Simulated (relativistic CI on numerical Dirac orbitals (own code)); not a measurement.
**Es⁶⁹⁺: sensitivity of the levels to the model**

Base calculation: Dirac-Coulomb-Breit CI, orbitals from a KLI potential per configuration, model QED (radiative potential, 1s self-energy scaled to tabulated hydrogen-like ionisation energies), unscaled Slater integrals.

Configuration list (outside the closed core [Ar]): 3d10 4s2, 3d10 4s 4p, 3d10 4p2, 3d10 4s 4d, 3d10 4s 4f, 3d10 4d2, 3d10 4p 4d, 3d10 4f2, 3d10 4p 4f, 3d10 4d 4f, 3d10 4s 5s, 3d10 4s 5p, 3d10 4s 5d, 3d10 4s 5f, 3d10 4s 5g, 3d10 4s 6s, 3d10 4s 6p, 3d10 4s 6d, 3d9 4s2 4p, 3d10 4s 6f, 3d10 4s 7s, 3d9 4s2 4d, 3d9 4s2 4f, 3d9 4s2 5s, 3d9 4s2 5p, 3d9 4s2 5d. Double excitations out of closed p, d and f shells are left out; levels of such configurations are missing from the list, as are those of other unlisted configurations, and high levels can miss mixing partners. These lack a partner that the ground configuration has and come out too high: 3d9 4s2 4p, 3d9 4s2 4d, 3d9 4s2 4f, 3d9 4s2 5s, 3d9 4s2 5p.

Variants: (1) valence Slater integrals scaled by 0.9; (2) one mean potential for all configurations; (3) non-relativistic limit. Shifts of the energy above 3d10 4s2 1S_0, in eV, for the lowest level and the first level of each name with at least 55 % of one term (blank where a level changes its place among those of its configuration and J or its character, or is not in the variant):

```
           Level     Base   Δ(1)   Δ(2)     Δ(3)
   3d10 4s2 1S_0     0.00   0.00   0.00     0.00
3d10 4s 4p 3P°_0   150.39  +0.75  +0.07   -35.32
3d10 4s 4p 3P°_1   162.85  -0.40  +0.08   -47.78
   3d10 4p2 3P_0   341.54  -0.80  +0.11   -86.26
3d10 4s 4p 3P°_2   629.47  +0.64  +0.07  -514.40
3d10 4s 4p 1P°_1   654.90  -1.81  +0.07  -506.27
   3d10 4p2 3P_1   809.62  +0.20  +0.12  -554.35
   3d10 4p2 1D_2   811.46  +0.37  +0.11         
 3d10 4s 4d 3D_1   879.84  +0.12  -0.03  -533.93
 3d10 4s 4d 3D_2   888.02  -0.73  -0.03  -542.11
 3d10 4s 4d 3D_3   974.10  +0.15  -0.03  -628.19
 3d10 4s 4d 1D_2   987.06  -1.29  -0.03  -620.34
3d10 4p 4d 3F°_2  1037.81  +1.19  +0.02  -572.54
3d10 4s 4f 3F°_2  1230.12  -0.21  -0.36  -628.46
```

At this charge energies of transitions that change n are usually good to better than 1 %, and those within a shell (Δn = 0) to a few per cent.

Ionisation energy from the two ground configurations alone: base 5595.9 eV. The NIST ASD value (theoretical) is 5600 eV.

LS names give the leading component of a level, which can be under half, so a name can repeat, a term be missing and a line seem to break the LS rules.

Timing: 4 timed runs behind this needed 0.64 to 1.7 s of wall time each, on one thread of Arm Neoverse V2. The hosts were shared, so the times are rough.
